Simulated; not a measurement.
Values are calculated unless marked as measured or tabulated.
How relativity changes the ionisation of the einsteinium ion Es+ ([Rn] 5f11 7s1) to Es2+ ([Rn] 5f11). Spin-unpolarised spherical Kohn-Sham, BLYP, point nucleus unless stated (finite: rms radius 5.8505 fm), a radial shooting solver on a logarithmic mesh with Libxc functionals. A level marked "c x" has the speed of light scaled by that factor and shares open shells by 2j + 1; other Dirac levels either fill j = l - 1/2 first or share by 2j + 1.

level,E(Es+) (hartree),E(Es2+) (hartree),IE (eV),HOMO,<r> HOMO (bohr)
non-rel.,-30550.5092,-30550.1267,10.407,7s,4.171
scalar-rel.,-33832.1772,-33831.7133,12.622,7s,3.527
"scalar-rel., finite nucleus",-33795.6417,-33795.1788,12.595,7s,3.533
"Dirac, 2j+1 shares",-34008.2645,-34007.8002,12.633,7s1/2,3.530
"Dirac, low j first",-34008.3486,-34007.8847,12.622,7s1/2,3.532
"Dirac, 2j+1 shares, finite nucleus",-33970.7712,-33970.3080,12.606,7s1/2,3.536
"Dirac, c x 1.25",-32491.6233,-32491.1989,11.550,7s1/2,3.805
"Dirac, c x 10",-30575.9933,-30575.6103,10.421,7s1/2,4.166
"Dirac, c x 100",-30550.7634,-30550.3810,10.407,7s1/2,4.171

NIST Atomic Spectra Database: 12.2 eV (semi-empirical). The relativistic part of the total energy of Es+ is -3420 hartree (Dirac, 2j+1 shares, finite nucleus), 11 % of the non-relativistic value. Spin polarisation and multiplet splitting of open shells are left out at every level.

Beside tabulated values, note that relativity, absent from the non-relativistic runs, is large for the heavy elements, and spin-unpolarised runs miss the spin-polarisation part of the exchange energy of open shells, and scalar-relativistic runs lack spin-orbit coupling.

Timing: 18 timed runs behind this took 0.14 to 0.23 s of wall time each (median 0.21 s), on one thread of Arm Neoverse V2. The hosts were shared with other jobs.
